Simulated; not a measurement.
Harmonic frequencies (cm⁻¹) at PBE0-D4/def2-TZVP from the program: 20, 44, 94, 145, 150, 294, 341, 433, 439, 495, 608, 637, 673, 707, 862, 937, 938, 1217, 1437, 1438, 2191, 2197, 2211, 2706, 3036, 3111, 3133.

Each molecule was computed in one conformer, which needn't be the lowest.

Task: Which molecule is it?
A. `FC[CH2][InH][SH]`
B. `[CH3][Al]([SiH3])[SH]`
C. `[SiH3][SiH]1OC1(Cl)Cl`
D. `ClC1(Cl)CC1`

Result: B.

Wall-clock times of runs on species here: PBE0-D4/def2-TZVP vibrational analysis (4 runs), 2 to 3.7 min each. They ran on 4 threads of Arm Neoverse V1 or Intel Xeon 6975P-C (where recorded). Some shared hosts; development build.
